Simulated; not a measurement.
Values are calculated unless marked as measured or tabulated.
Am, 95 electrons, occupied as [Rn] 5f7 7s2 (the NIST ground configuration). Code: a radial shooting solver on a logarithmic mesh with Libxc functionals. Model: scalar-relativistic Kohn-Sham, r2SCAN, spin-unpolarised, spherical densities, finite nucleus; meta-GGA in the generalised Kohn-Sham scheme; Fermi nuclear charge, rms radius 5.9048 fm.

Radial electron density D(r) = 4 pi r^2 rho(r):

```
   r/bohr * D(r) (the largest magnitude, 189, reaches the edge; | marks zero)
 0.000626 |   *
0.0007346 |    *
 0.000869 |     *
 0.001028 |       *
 0.001216 |         *
 0.001427 |           *
 0.001688 |             *
 0.001997 |                *
 0.002343 |                   *
 0.002772 |                       *
 0.003279 |                          *
 0.003879 |                              *
 0.004552 |                                 *
 0.005385 |                                    *
  0.00637 |                                      *
 0.007475 |                                       *
 0.008842 |                                       *
  0.01046 |                                      *
  0.01237 |                                    *
  0.01452 |                                   *
  0.01718 |                                  *
  0.02032 |                                    *
  0.02384 |                                        *
  0.02821 |                                              *
  0.03337 |                                                   *
  0.03947 |                                                      *
  0.04632 |                                                     *
  0.05479 |                                                *
  0.06481 |                                           *
  0.07606 |                                           *
  0.08998 |                                               *
   0.1064 |                                                    *
   0.1259 |                                                   *
   0.1478 |                                           *
   0.1748 |                                   *
   0.2068 |                                *
   0.2426 |                                    *
    0.287 |                                      *
   0.3395 |                                *
   0.4016 |                      *
   0.4713 |               *
   0.5575 |            *
   0.6595 |           *
    0.774 |          *
   0.9156 |       *
    1.083 |     *
    1.281 |   *
    1.503 |  *
    1.779 | *
    2.104 |*
    2.469 |*
    2.921 *
    3.455 *
    4.087 *
    4.796 *
    5.673 *
    6.711 *
    7.876 *
    9.316 *
    11.02 *
    13.04 *
```

D(r) has 4 maxima, at r = 0.00803, 0.0404, 0.113, 0.278 bohr, and minima at 0.0164, 0.0713, 0.199 bohr, inside which lie 1.83, 10.80, 30.13 electrons.

Cost: the run behind this took 0.24 s of wall time on one thread of Arm Neoverse N1. The host was shared with other jobs, which can slow a run.
